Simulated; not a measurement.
Results of a calculation; reference values are marked as such.
Valence configurations of U (all share [Rn]). Code: a radial shooting solver on a logarithmic mesh with Libxc functionals. Model: scalar-relativistic Kohn-Sham, SCAN, spin-unpolarised, spherical densities, finite nucleus; meta-GGA in the generalised Kohn-Sham scheme; Fermi nuclear charge, rms radius 5.8571 fm. Energies are relative to 5f3 6d1 7s2; eigenvalues in eV.

| valence | E (eV) | e(5f) | e(6d) | e(7p) | e(7s) |
|---|---|---|---|---|---|
| 5f3 6d1 7s2 | 0.000 | -3.122 | -2.301 | - | -4.421 |
| 5f4 7s2 | 0.065 | -0.634 | - | - | -3.956 |
| 5f3 7s2 7p1 | 1.731 | -5.663 | - | -1.920 | -5.642 |
| 5f2 6d2 7s2 | 1.939 | -6.084 | -3.077 | - | -4.886 |
| 5f4 6d1 7s1 | 2.480 | -0.206 | -1.279 | - | -3.600 |
| 5f3 6d1 7s1 7p1 | 3.485 | -4.606 | -3.367 | -1.774 | -5.175 |
| 5f3 6d3 | 4.335 | -1.801 | -1.477 | - | - |
| 5f1 6d1 7s2 7p2 | 13.979 | -14.992 | -7.787 | -2.839 | -7.692 |
| 5f1 6d1.5 7s1.5 7p2 | 13.993 | -14.244 | -7.306 | -2.766 | -7.460 |
| 5f1 7s2 7p3 | 19.350 | -17.675 | - | -3.596 | -8.740 |

NIST lists [Rn] 5f3 6d1 7s2 as the ground configuration; this level of theory agrees among the configurations tried. The energies are those of spherical spin-averaged densities, not of single terms.

Cost: 10 timed runs behind this needed 0.16 to 0.36 s of wall time each (median 0.17 s), on one thread (processor not recorded).
